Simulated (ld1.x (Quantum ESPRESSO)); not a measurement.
# Configuration tests for radium (Ra) (TM semilocal)

radium (Ra), norm-conserving Troullier–Martins (semilocal form), made with ld1.x (Quantum ESPRESSO) 7.5 (PBE, scalar-relativistic). Core [Rn], reference 6d0 7s2 7p0. Waves: 7p (bound, empty): rc 4.20 bohr; 6d (bound, empty): rc 4.05 bohr; 7s (bound): rc 4.20 bohr. Local part: the s channel. Core correction: none.

Energies are relative to the spin-unpolarised reference configuration 6d0 7s2 7p0; without spin polarisation the order of configurations can differ from experiment. The frozen-core shift is the all-electron ΔE with the core orbitals held at their reference shape minus the fully relaxed ΔE.

```tsv
valence configuration	charge	ΔE all-electron (eV)	error AE − PS (meV)	frozen-core shift (meV)
6d0 7s1 7p0	+1	5.445	+11	+21
6d0 7s1.5 7p0	+0.5	2.169	-0.3	+3.8
6d0 7s1 7p1	0	2.341	+30	+12
6d1 7s0 7p0	+1	7.080	+188	+11
6d0 7s0 7p2	0	4.810	+186	+50
6d0.5 7s1.5 7p0	0	0.987	+31	+3.1
```

(1) What are ΔE and the potential's error for 6d0 7s0 7p1?

Levels in the configuration 6d0 7s1 7p1:

```json
{"level": "7s", "all-electron (eV)": "-4.020", "pseudo (eV)": "-3.947"}
{"level": "7p", "all-electron (eV)": "-1.613", "pseudo (eV)": "-1.618"}
```

## Answers

(1) ΔE = 8.504 eV all-electron; the error (AE − PS) is +256 meV.

Timing: the calculation behind this took 2.5 s of wall time on one thread (processor not recorded).
